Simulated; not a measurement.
C2H8BGa (`[BH2][GaH][CH2]C`). Total charge 0; spin multiplicity 1.

```csv
atom,x (Å),y (Å),z (Å)
B1,1.6830,-1.0553,1.3577
Ga2,0.9518,0.7420,0.6334
C3,-0.6277,0.9146,-0.5552
C4,-1.3300,-0.3771,-0.9541
H5,1.3109,-1.5293,2.3948
H6,2.5123,-1.6944,0.7725
H7,1.6593,2.1046,1.0206
H8,-0.2902,1.4656,-1.4413
H9,-1.3222,1.5970,-0.0502
H10,-1.7012,-0.9212,-0.0813
H11,-2.1884,-0.1929,-1.6079
H12,-0.6577,-1.0537,-1.4888
```

Task: What are the harmonic wavenumbers in cm⁻¹ at PBE0-D4/def2-TZVP (finite differences of forces, unscaled)? (Best estimate.)

Result: Computed: 52, 88, 198, 236, 246, 368, 496, 516, 543, 581, 637, 864, 934, 971, 1055, 1149, 1218, 1252, 1407, 1438, 1490, 1500, 1905, 2562, 2639, 3030, 3034, 3065, 3095, 3109.

Task: Is this a minimum?

Result: Yes, all 30 modes are real.

Task: Give the ideal-gas thermochemistry at 298.15 K and 1 bar (rigid rotor, harmonic oscillator; point group Cs, symmetry number 1).

Result: Zero-point energy 237.3 kJ/mol; H(298) − E = 259.6 kJ/mol; entropy 355.6 J/(mol·K), of which translation 167.8, rotation 109.7, vibration 78.1; G(298) − E = 153.5 kJ/mol. Modes under 100 cm⁻¹ are hindered rotations or soft bends, so the harmonic entropy is rough.

Wall-clock times of runs on this molecule (12 atoms): PBE0-D4/def2-TZVP relaxation, 53 s; PBE0-D4/def2-TZVP vibrational analysis, 5 min. They ran on 2 threads of Arm Neoverse V1. The hosts were shared with other jobs. The program was a development build.
